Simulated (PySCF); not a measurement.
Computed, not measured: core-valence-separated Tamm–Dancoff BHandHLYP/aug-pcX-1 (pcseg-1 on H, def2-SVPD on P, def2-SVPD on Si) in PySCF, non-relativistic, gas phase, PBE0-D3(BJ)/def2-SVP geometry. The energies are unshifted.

Main lines of an unknown, eV (oscillator strength): C K: 284.8 (0.008), 284.9 (0.004), 285.0 (0.015), 285.4 (0.011), 285.5 (0.015); B K: 185.9 (0.087), 191.3 (0.011), 191.4 (0.016), 191.6 (0.010). Listed: the first five lines at most of each edge with a tenth or more of its strongest line's intensity; roots within 0.03 eV on the same or equivalent atoms are summed. Only the lowest roots were sought, and the top ones are left out.

Question: Which candidate gives them?
A. `P(BCCC)[SiH3]`
B. `C(C)C[SiH2]PB`
C. `CC[C@H]([SiH3])BP`

Answer: A. 

- `CCCBP[SiH3]`: C K: 284.8 (0.008), 284.9 (0.004), 285.0 (0.015), 285.4 (0.011), 285.5 (0.015); B K: 185.9 (0.087), 191.3 (0.011), 191.4 (0.016), 191.6 (0.010). First C line listed at 284.8 eV, hole on the methyl carbon; first B line listed at 185.9 eV, hole on the three-coordinate boron.
- `CC[C@H]([SiH3])BP`: C K: 283.4 (0.005), 284.9 (0.009), 285.1 (0.007), 285.1 (0.017), 285.4 (0.009); B K: 185.9 (0.085), 191.3 (0.014), 191.6 (0.009). First C line listed at 283.4 eV, hole on the sp3 carbon bound to silicon; first B line listed at 185.9 eV, hole on the three-coordinate boron.
- `BP[SiH2]CCC`: C K: 285.2 (0.010), 285.3 (0.008), 285.3 (0.011), 285.6 (0.012), 285.9 (0.011); B K: 185.7 (0.085), 191.6 (0.022), 192.0 (0.015). First C line listed at 285.2 eV, hole on the sp3 carbon bound to silicon; first B line listed at 185.7 eV, hole on the three-coordinate boron.

One conformer each; other structures than these candidates weren't tested.

The values belong to the conformer `[CH3:1][CH2:2][CH2:3][BH:4][PH:5][SiH3:6]`: C1–C2–C3–B4 -65°, C2–C3–B4–P5 149°, C3–B4–P5–Si6 -135°.

Run times: 3 timed runs behind this (inputs of 18 atoms) needed 20 to 27 s of wall time each, on one thread of Arm Neoverse V1 or Intel Xeon 6975P-C. The hosts were shared with other jobs, which can slow a run.
